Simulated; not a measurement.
Start from `C[Si](O)(F)[TeH]` and change one atom or group to get `C[Si](N)(O)F`.

PBE0-D4/def2-TZVP geometries, multiplicity 1. Each molecule was computed in one conformer, which needn't be the lowest.

Elements past krypton have def2 core potentials.  Spin–orbit coupling is left out; it splits and shifts lone-pair levels of the heavy atoms by tenths of an eV.

```json
{"property": "size of the dipole moment (PBE/def2-TZVPP) / D", "`C[Si](O)(F)[TeH]`": "0.71"}
{"property": "HOMO–LUMO gap (ωB97M-V/def2-TZVPP) / eV", "`C[Si](O)(F)[TeH]`": "9.94"}
{"property": "HOMO energy (B3LYP/def2-TZVPP) / eV", "`C[Si](O)(F)[TeH]`": "-6.40"}
{"property": "size of the dipole moment (B3LYP/def2-TZVPP) / D", "`C[Si](O)(F)[TeH]`": "0.72"}
{"property": "LUMO energy (B3LYP/def2-TZVPP) / eV", "`C[Si](O)(F)[TeH]`": "-0.85"}
{"property": "size of the dipole moment (ωB97M-V/def2-TZVPP) / D", "`C[Si](O)(F)[TeH]`": "0.69"}
```

(1) What does the change do to each property? (An estimate is asked.)

## Answers

(1) The program gave:
```tsv
property	`C[Si](N)(O)F`	shift
size of the dipole moment (PBE/def2-TZVPP) / D	0.71	0.00
HOMO–LUMO gap (ωB97M-V/def2-TZVPP) / eV	12.39	2.45
HOMO energy (B3LYP/def2-TZVPP) / eV	-7.53	-1.13
size of the dipole moment (B3LYP/def2-TZVPP) / D	0.71	-0.01
LUMO energy (B3LYP/def2-TZVPP) / eV	0.38	1.23
size of the dipole moment (ωB97M-V/def2-TZVPP) / D	0.70	0.01
```

With PBE0 the HOMO falls by 1.16 eV and the LUMO rises by 1.37 eV, so the gap widens by about 2.53 eV. PBE moves the HOMO by -0.70 eV and ωB97M-V by -1.52 eV. Dipoles are sizes alone; their direction can turn.

B3LYP here is the variant with VWN-RPA as its local correlation; programs differ in this.

Positive LUMOs are unbound, so they and the gaps depend on the basis.

Wall-clock times of runs on species here (10 to 11 atoms): PBE0-D4/def2-TZVPP single point (2 runs), 1.4 to 2.5 s each; B97M-V/def2-TZVPP single point, 3.4 s; wB97M-V/def2-TZVPP single point (2 runs), 4.5 to 8 s each; PBE0-D4/def2-TZVP relaxation (2 runs), 16 to 35 s each; PBE0-D4/def2-TZVP vibrational analysis, 73 s. They ran on 4 threads of AMD EPYC 9R14 or Intel Xeon 6975P-C. The hosts were shared with other jobs. The program was a development build.
